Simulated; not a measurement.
Someone proposes this structure and relaxes it. Al3Si2, start arrangement: trapezoid, atoms in the order Al-Si-Al-Si-Al.

```xyz
5

Al    -2.3897    -0.8316     0.0000
Si    -1.1948     1.2474     0.0000
Al     0.0000    -0.8316     0.0000
Si     1.1948     1.2474     0.0000
Al     2.3897    -0.8316     0.0000
```
Charge 0, spin multiplicity 2.

The numbers are results of B3LYP (VWN5)-D3(BJ)/def2-TZVP, unrestricted, not measurements.

After 18 energy evaluations the energy has fallen by 75.0 kJ/mol and the network of the start is kept, and the end is three-dimensional, 7 bonds (2 Al with 2 neighbours, 1 Al with 4 neighbours, 2 Si with 3 neighbours). The end point (Cs): first-order saddle, 220i cm⁻¹. The lowest imaginary mode moves mainly Si2, Si4, Al1, Al5.
Followed downhill from there, the structure relaxes by a further 20.68 kJ/mol and now the atoms rearrange to a network that is three-dimensional, 5 bonds (1 Al with 1 neighbour, 2 Al with 2 neighbours, 1 Si with 2 neighbours, 1 Si with 3 neighbours). No longer counted as bonds: Si2–Al3 (2.51 → 3.06 Å), Al3–Al5 (2.69 → 3.22 Å). The end point (C1): minimum.

Final geometry:
```xyz
5

Al    -2.5829    -0.5274    -0.0652
Si    -0.9930     1.3384     0.5878
Al    -0.0987    -1.3107    -0.6677
Si     0.9273     0.9533    -0.4130
Al     2.7580    -0.4535     0.5582
```

Another start of this set ends 31.90 kJ/mol lower at this level (planar, 6 bonds (1 Al with 1 neighbour, 2 Al with 2 neighbours, 1 Si with 3 neighbours, 1 Si with 4 neighbours); Cs). At the end point <S²> = 0.76. The multiplicity was held at 2; other spin states were not compared, and one may lie lower. At the first point: The run left the plane of its flat start without a push: numerical noise or an electronic solution of lower symmetry broke it. Bonds are judged by distance (1.2 times the sum of covalent radii, 1.32 for bridging hydrogen, 1.5 where pieces are held stiffly; atoms across a flat four-ring of two O, N, S or halogen bridges, and doubly bridged s-block atoms, are not joined).
